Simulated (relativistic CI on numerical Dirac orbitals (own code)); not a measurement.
## Sensitivity of the levels of Rg XLVII to α and to the nuclear radius

These numbers are calculated, not measured: Dirac-Coulomb-Breit CI, KLI orbitals optimised for each configuration, derivatives by finite differences, unscaled Slater integrals, QED left out (own radial code, finite nucleus).

Configuration list (outside the closed core [Kr] 4d10 4f14): 5s2 5p3, 5s2 5p2 5d, 5s 5p4, 5s2 5p 5d2, 5p5, 5s2 5p2 5f, 5s 5p3 5d, 5s2 5p 5f2. Levels of other configurations are missing.

With x = (α/α₀)² − 1 an excitation energy changes as ω = ω₀ + qx; K = 2q/ω₀ is the relative enhancement. Terms are leading LS components, so labels can repeat. The field-shift factor is F = δν/δ⟨r²⟩ for the transition from the lowest level.

Lowest level 5s2 5p3 2P°_3/2.

| Level | ω₀ (cm⁻¹) | q (cm⁻¹) | K | F (GHz/fm²) |
| --- | --- | --- | --- | --- |
| 5s2 5p2 5d 2D_3/2 | 1354824 | 82400 | 0.122 | 288 |
| 5s2 5p2 5d 2D_5/2 | 1751376 | 444400 | 0.508 | 352 |
| 5s2 5p3 4S°_3/2 | 1985103 | 3.524e+06 | 3.55 | -6570 |
| 5s2 5p3 2D°_5/2 | 2020928 | 3.51e+06 | 3.47 | -6550 |
| 5s2 5p3 2P°_1/2 | 2071831 | 3.517e+06 | 3.4 | -6540 |
| 5s 5p4 4P_5/2 | 2903032 | 3.749e+06 | 2.58 | -29600 |
| 5s 5p4 2S_1/2 | 3018616 | 3.746e+06 | 2.48 | -29200 |
| 5s 5p4 2P_3/2 | 3028570 | 3.719e+06 | 2.46 | -28300 |
| 5s2 5p2 5d 4F_5/2 | 3337488 | 3.607e+06 | 2.16 | -6270 |
| 5s2 5p2 5d 4D_1/2 | 3342726 | 3.614e+06 | 2.16 | -6310 |
| 5s2 5p2 5d 4F_3/2 | 3344131 | 3.613e+06 | 2.16 | -6500 |
| 5s2 5p2 5d 2G_7/2 | 3377189 | 3.603e+06 | 2.13 | -6220 |
| 5s2 5p2 5f 2F°_5/2 | 3382610 | 466200 | 0.276 | 396 |
| 5s2 5p2 5d 2D_5/2 | 3475499 | 3.565e+06 | 2.05 | -6340 |
| 5s2 5p2 5d 2D_3/2 | 3484980 | 3.558e+06 | 2.04 | -7230 |
| 5s2 5p2 5d 2P_1/2 | 3494455 | 3.564e+06 | 2.04 | -6730 |
| 5s2 5p2 5f 2F°_7/2 | 3496983 | 546800 | 0.313 | 523 |
| 5s2 5p2 5d 4D_7/2 | 3670778 | 3.96e+06 | 2.16 | -6130 |
| 5s2 5p2 5d 2G_9/2 | 3712905 | 3.944e+06 | 2.12 | -6090 |
| 5s2 5p2 5d 2P_3/2 | 3728843 | 3.975e+06 | 2.13 | -6400 |
| 5s2 5p2 5d 2F_5/2 | 3740916 | 3.968e+06 | 2.12 | -6260 |
| 5s2 5p2 5d 4P_5/2 | 3821064 | 3.95e+06 | 2.07 | -6490 |
| 5s2 5p2 5d 2F_7/2 | 3828625 | 3.955e+06 | 2.07 | -6120 |

At this charge energies of transitions that change n are usually good to better than 1 %, and those within a shell (Δn = 0) to a few per cent.
